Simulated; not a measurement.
Program: an electronic-structure code. Geometries: PBE0-D4/def2-TZVP. ΔE: electronic, gas phase. CCSD(T)/CBS is the MP2 limit (def2-TZVPP, def2-QZVPP) plus CCSD(T) − MP2 in def2-TZVPP, frozen cores. This one scheme is used for every species. DFT in def2-TZVPP. B3LYP here is the variant with VWN-RPA as its local correlation; programs differ in this. def2 core potentials past Kr. For Sn outer-core shells are correlated without core-valence functions, which leaves a few kJ/mol of doubt a bond. One conformer a species, not always the lowest.

Reaction (ligand exchange at the Sn–C bond): `N=C[CH2][SnH3]` + CH₃OH → `C[O][SnH3]` + `CC=N`

```
          level  ΔE (kJ/mol)  difference from CCSD(T)/CBS
         PBE-D4        -21.9                          2.8
      r2SCAN-D4        -27.5                         -2.8
       B3LYP-D4        -28.1                         -3.4
            PBE        -23.8                          0.9
           PBE0        -21.5                          3.2
CCSD/def2-TZVPP        -23.4                          1.3
  HF/def2-QZVPP        -39.0                        -14.3
   HF/CBS(def2)        -39.2                        -14.5
  MP2/CBS(def2)        -20.7                          4.0
 CCSD/CBS(def2)        -25.7                         -1.0
    CCSD(T)/CBS        -24.7                            0
```

Largest T1 diagnostic among the species: 0.013.

In def2-TZVPP, CCSD(T) changes the Hartree–Fock value by +15.0 kJ/mol (the triples alone add +1.1 kJ/mol) and MP2 changes it by +19.0 kJ/mol. The D4 term adds +3.1 kJ/mol with B3LYP and +1.8 kJ/mol with PBE0; it sums over pairs of atoms, weighted by their polarisabilities, and B3LYP, whose exchange is more repulsive, gets the larger term.

CCSD(T)/CBS has its own doubt, a few kJ/mol and more with outer-core shells, so smaller differences from it don't rank the levels.

Wall times of runs on species here (6 to 11 atoms): PBE0-D4/def2-TZVPP single point (4 runs), 1.1 to 2.6 s each on 2 to 4 threads; r2SCAN-D4/def2-TZVPP single point (4 runs), 1.8 to 4.3 s each on 2 to 4 threads; PBE0-D4/def2-TZVP relaxation (4 runs), 6 to 25 s each on 2 to 4 threads; CCSD(T)/def2-QZVPP single point, 87 s on 2 threads. The processor was Arm Neoverse V1 (where recorded). Some hosts were shared, so the times are rough. The program was a development build.
